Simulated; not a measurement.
Values are calculated unless marked as measured or tabulated.
Ba3+, 53 electrons, occupied as [Kr] 4d10 5s2 5p4.5 6p0.5 (fractional occupations, a model configuration).

Code: a radial shooting solver on a logarithmic mesh with Libxc functionals. Model: scalar-relativistic Kohn-Sham, PBE, spin-polarised, spherical densities, finite nucleus; open shells are filled with parallel spins first (spin-orbit coupling, left out, can overturn this in heavy ions); Fermi nuclear charge, rms radius 4.8378 fm.

Energy parts (eV):
total: -221306.18
kinetic: 233611.16
electron-nucleus: -533971.90
Hartree: 84403.97
exchange-correlation: -5349.42

Orbitals (lengths in bohr, moments of r in powers of bohr; r(max) is where P^2 peaks):
[
 {"orbital": "1s up", "occ.": "1", "eigenvalue (eV)": "-37286.14", "r(max)": "0.01643", "<r^2>": "0.0008885"},
 {"orbital": "1s down", "occ.": "1", "eigenvalue (eV)": "-37286.04", "r(max)": "0.01643", "<r^2>": "0.0008885"},
 {"orbital": "2s up", "occ.": "1", "eigenvalue (eV)": "-5918.253", "r(max)": "0.09288", "<r^2>": "0.01421"},
 {"orbital": "2s down", "occ.": "1", "eigenvalue (eV)": "-5918.205", "r(max)": "0.09288", "<r^2>": "0.01421"},
 {"orbital": "2p up", "occ.": "3", "eigenvalue (eV)": "-5310.292", "r(max)": "0.07463", "<r^2>": "0.01129"},
 {"orbital": "2p down", "occ.": "3", "eigenvalue (eV)": "-5310.210", "r(max)": "0.07463", "<r^2>": "0.01129"},
 {"orbital": "3s up", "occ.": "1", "eigenvalue (eV)": "-1272.292", "r(max)": "0.2663", "<r^2>": "0.09739"},
 {"orbital": "3s down", "occ.": "1", "eigenvalue (eV)": "-1272.211", "r(max)": "0.2663", "<r^2>": "0.09738"},
 {"orbital": "3p up", "occ.": "3", "eigenvalue (eV)": "-1077.352", "r(max)": "0.2606", "<r^2>": "0.09744"},
 {"orbital": "3p down", "occ.": "3", "eigenvalue (eV)": "-1077.259", "r(max)": "0.2606", "<r^2>": "0.09744"},
 {"orbital": "3d up", "occ.": "5", "eigenvalue (eV)": "-794.1685", "r(max)": "0.2151", "<r^2>": "0.08387"},
 {"orbital": "3d down", "occ.": "5", "eigenvalue (eV)": "-794.0785", "r(max)": "0.2151", "<r^2>": "0.08386"},
 {"orbital": "4s up", "occ.": "1", "eigenvalue (eV)": "-272.8371", "r(max)": "0.6248", "<r^2>": "0.5119"},
 {"orbital": "4s down", "occ.": "1", "eigenvalue (eV)": "-272.6524", "r(max)": "0.6250", "<r^2>": "0.5118"},
 {"orbital": "4p up", "occ.": "3", "eigenvalue (eV)": "-209.9184", "r(max)": "0.6534", "<r^2>": "0.5814"},
 {"orbital": "4p down", "occ.": "3", "eigenvalue (eV)": "-209.7286", "r(max)": "0.6535", "<r^2>": "0.5807"},
 {"orbital": "4d up", "occ.": "5", "eigenvalue (eV)": "-118.5253", "r(max)": "0.6947", "<r^2>": "0.7409"},
 {"orbital": "4d down", "occ.": "5", "eigenvalue (eV)": "-118.2678", "r(max)": "0.6948", "<r^2>": "0.7374"},
 {"orbital": "5s up", "occ.": "1", "eigenvalue (eV)": "-61.0161", "r(max)": "1.456", "<r^2>": "2.836"},
 {"orbital": "5s down", "occ.": "1", "eigenvalue (eV)": "-59.6138", "r(max)": "1.450", "<r^2>": "2.828"},
 {"orbital": "5p up", "occ.": "3", "eigenvalue (eV)": "-45.1243", "r(max)": "1.631", "<r^2>": "3.675"},
 {"orbital": "5p down", "occ.": "1.5", "eigenvalue (eV)": "-43.6619", "r(max)": "1.627", "<r^2>": "3.693"},
 {"orbital": "5d up", "occ.": "0", "eigenvalue (eV)": "-24.6601", "r(max)": "2.099", "<r^2>": "6.670"},
 {"orbital": "5d down", "occ.": "0", "eigenvalue (eV)": "-23.3793", "r(max)": "2.117", "<r^2>": "6.806"},
 {"orbital": "6s up", "occ.": "0", "eigenvalue (eV)": "-21.2848", "r(max)": "3.289", "<r^2>": "13.58"},
 {"orbital": "6s down", "occ.": "0", "eigenvalue (eV)": "-20.3403", "r(max)": "3.290", "<r^2>": "13.35"},
 {"orbital": "6p up", "occ.": "0.5", "eigenvalue (eV)": "-16.9798", "r(max)": "3.823", "<r^2>": "18.22"}
]

The highest occupied level is 6p up at -16.980 eV. The configuration is held as typed, so some empty levels lie below it. Spin moment in Bohr magnetons: 2.

Run on one thread of a shared host, so times are rough (Intel(R) Xeon(R) Platinum 8259CL CPU @ 2.50GHz): 0.54 s of CPU time, 0.54 s wall, 14 iterations on 2297 mesh points.
